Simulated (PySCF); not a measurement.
Excitations are Tamm–Dancoff values on a coarser integration grid. The basis has no diffuse functions, so Rydberg states are missing or too high.

Z-matrix (Å, degrees):
```
C
C 1 1.3612
H 2 1.0812 1 129.66
H 1 1.0918 2 123.34 3 12.63
Si 2 1.7920 3 144.96 1 140.24
H 5 1.4996 2 112.98 3 -30.46
Si 1 1.9879 4 117.46 2 177.55
H 7 1.5289 1 96.56 4 59.26
```
Charge 0, multiplicity 1.

Task: What HOMO–LUMO gap, vertical ionisation energy (Delta-SCF) and brightest of the four lowest singlets (TDA) does PySCF with PBE0-D4/def2-TZVP give?

Result: 
- HOMO–LUMO gap = 4.24 eV
- vertical ionisation energy (Delta-SCF) = 8.03 eV
- brightest of the four lowest singlets (TDA) = 5.14 eV
